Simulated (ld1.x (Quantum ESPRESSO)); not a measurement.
## manganese: PAW pseudisation with PBE, scalar-relativistic reference atom.

ld1.x (Quantum ESPRESSO) 7.5 input, shortened:

```
&input
   title='Mn', zed=25., rel=1, dft='PBE', iswitch=3,
   config='[Ar] 3d5 4s2 4p0'
 /
 &inputp
   pseudotype=3, lpaw=.true., tm=.true., lloc=-1, rcloc=1.20,
   nlcc=.false.,
   which_augfun='PSQ', rmatch_augfun_nc=.true.
 /
6
3S  1  0   2.00   0.00  1.15  1.55  0.0
4S  2  0   2.00   0.00  1.15  1.55  0.0
3P  2  1   6.00   0.00  1.25  1.70  0.0
4P  3  1   0.00   0.00  1.25  1.70  0.0
3D  3  2   5.00   0.00  1.45  1.80  0.0
3D  3  2   0.00   0.40  1.45  1.80  0.0
 &test
   configts(1)='3s2 3p6 3d5 4s2 4p0'
 /
```

Results:

- Configuration tests: test run stopped at test 1 of 7 (negative rho)
- Lowest eigenvalue of the overlap operator: -6.05 (p channel); it is negative, so in a basis up to 400 Ry S is not positive definite and the file is unfit for use
- Density cutoff estimated by the generator: 903 Ry

The ghost test of this file was not conclusive. Its overlap operator is not positive definite in a basis up to 400 Ry (lowest eigenvalue p -6.05), so the file is unfit for use: the generalised eigenproblem breaks down once the basis is large enough, and its test numbers describe a broken file.

Generation and tests took about 1.5 s on one core of a shared server CPU.
